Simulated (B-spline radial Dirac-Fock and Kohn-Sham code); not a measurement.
**Neutral thorium: differential elastic cross section for electrons at 494 eV**

Level of theory: relativistic (Dirac) partial waves in the static field of the Dirac-Fock atom with Furness-McCarthy exchange, without polarisation or absorption potentials; a radial finite-basis atomic code.

```tsv
θ (°)	dσ/dΩ (a₀²/sr)	Sherman function
0	363	0.000
0.5	360	0.000
1	351	0.000
2	318	0.000
4	220	0.000
8	70.9	0.002
12	25.0	0.006
16	12.5	0.011
24	4.52	0.003
32	1.27	-0.060
45	0.890	0.016
60	0.788	0.142
75	0.00894	-0.958
90	0.597	-0.122
105	0.334	-0.083
120	0.0427	-0.295
135	0.332	-0.062
150	0.0427	-0.200
165	0.463	0.004
180	1.17	0.000
```

The total elastic cross section is 23.1 a₀², the first transport cross section 4.26 a₀² and the second, weighted with (3/2) sin²θ, 5.93 a₀². The mean deflection is ⟨1 − cos θ⟩ = 0.184, and 7.8 % of the collisions scatter beyond 90°.

On this grid of angles the cross section has minima near 75°, 120°, 150°, from interference among the few low partial waves with large phase shifts.

Values without a named source are computed, but for edge energies of neutral atoms, which are taken from tables.
